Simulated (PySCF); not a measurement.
# Correlation energy of Br (bromine, neutral)

[Ar] 3d10 4s1 4p6, 2S determinant (an excited configuration). All numbers are calculated (PySCF 2.14, no relativity, point nucleus, in dyall-av2z). Frozen: [Ar] 3d10; 7 electrons correlated; the 39 highest virtual orbitals of each spin left out.

```csv
level,correlation energy (mhartree)
CCSD,-257.62
(T),-20.49
CCSD(T),-278.11
```

Diagnostics: T1 = 0.021, D1 = 0.0413, largest double amplitude 0.251.

A double-excitation amplitude exceeds 0.15, a sign of near-degeneracy.

Cost of the coupled-cluster step: 2.6 s of wall time on 1 thread of Neoverse-V2 (shared host), for 7 correlated electrons.
